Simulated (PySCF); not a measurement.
**Computed structure and properties of [Ra(H2S)2]2+**

System: [Ra(H2S)2]2+ (singlet); start: template (C2h). Method: PySCF 2.14.0, RKS B3LYP, Ra CRENBL with ECP78, S def2-SVP, H def2-SVP; non-relativistic Hamiltonian with scalar-relativistic core potentials where named; density fitting; no spin-orbit coupling.

Input of the relaxation:

```python
mol = gto.M(atom='''
Ra     0.00000     0.00000     0.00000
S      0.00000     0.00000     3.23000
H      0.97000     0.75000     3.78000
H     -0.97000     0.75000     3.78000
S      0.00000    -0.00000    -3.23000
H      0.97000    -0.75000    -3.78000
H     -0.97000    -0.75000    -3.78000''',
    basis={'Ra': 'CRENBL', 'S': 'def2-SVP', 'H': 'def2-SVP'},
    ecp={'Ra': 'CRENBL'},
    charge=2, spin=0)
mf = dft.RKS(mol, xc='B3LYP')
mf.grids.atom_grid = (50, 194)
mf = mf.density_fit()  # fitting sets: Ra AutoAux, S def2-universal-JKFIT, H def2-universal-JKFIT
mf.conv_tol = 1e-08; mf.max_cycle = 55
mf.kernel(dm0)  # dm0: converged density of the start geometry
# quasi-Newton relaxation in Cartesian coordinates to a largest gradient under 0.00045 Eh/bohr, steps kept in the point group
```

Run from Python with OMP_NUM_THREADS=2; the lines above give its settings. Where DIIS fails, smearing, a level shift and second-order steps follow.
It took 23 s on 2 threads of Intel(R) Xeon(R) Platinum 8259CL CPU @ 2.50GHz (Skylake/Cascade Lake) (shared host), from the converged density of the start.

Course of the relaxation:

| step | energy above end (eV) | largest force component within the symmetry (eV/Å) |
| --- | --- | --- |
| 0 | 0.0901 | 0.375 |
| 1 | 0.0455 | 0.289 |
| 2 | 0.0214 | 0.238 |
| 3 | 0.0031 | 0.131 |
| 4 | 0.0002 | 0.041 |
| 5 | 0.0000 | 0.003 |

Relaxed geometry (C2h):

```xyz
7

Ra    0.0000    0.0000    0.0000
S     0.0000   -0.0173    3.4020
H     0.9967    0.7754    3.8700
H    -0.9967    0.7754    3.8700
S     0.0000    0.0173   -3.4020
H     0.9967   -0.7754   -3.8700
H    -0.9967   -0.7754   -3.8700
```

```csv
contact,Å
Ra1–S2 (H2S),3.402
Ra1–S5 (H2S),3.402
```

On the finer grid (75, 302):

* HOMO: -15.36 eV
* LUMO: -10.33 eV
* Dipole about the centre of mass: 0.00 D
* Set of Mulliken populations of Ra1 outside the core potential: s 2.11, p 6.10, d 0.18
* D3(BJ) dispersion energy (not in the energies): -0.262 eV

```
atom  Mulliken (e)  Löwdin (e)  spin (e)
 Ra1          1.61        1.35      0.00
  S2         -0.14        0.22      0.00
  H3          0.17        0.05      0.00
  H4          0.17        0.05      0.00
  S5         -0.14        0.22      0.00
  H6          0.17        0.05      0.00
  H7          0.17        0.05      0.00
```

On the grid (50, 194), as all that follows. Harmonic modes: a minimum within the noise of the softest modes; lowest -15 cm⁻¹ (negative: unstable), highest 2670 cm⁻¹, zero-point energy 0.912 eV.

Taking off one H2S (charge 0, singlet; the rest: singlet) in vacuum, both parts rigid, costs 1.10 eV; the small basis without counterpoise inflates it. Parting with an electron moved from the ligand to the metal can be far cheaper, even downhill.

Rigid scan of H2S along the line from its metal:

| distance to S2 (Å) | energy (eV) |
| --- | --- |
| 3.10 | 0.126 |
| 3.20 | 0.049 |
| 3.30 | 0.011 |
| 3.40 | 0.000 |
| 3.50 | 0.009 |
| 3.60 | 0.032 |
| 3.80 | 0.103 |

One start shape was tried, so this needn't be the lowest isomer.
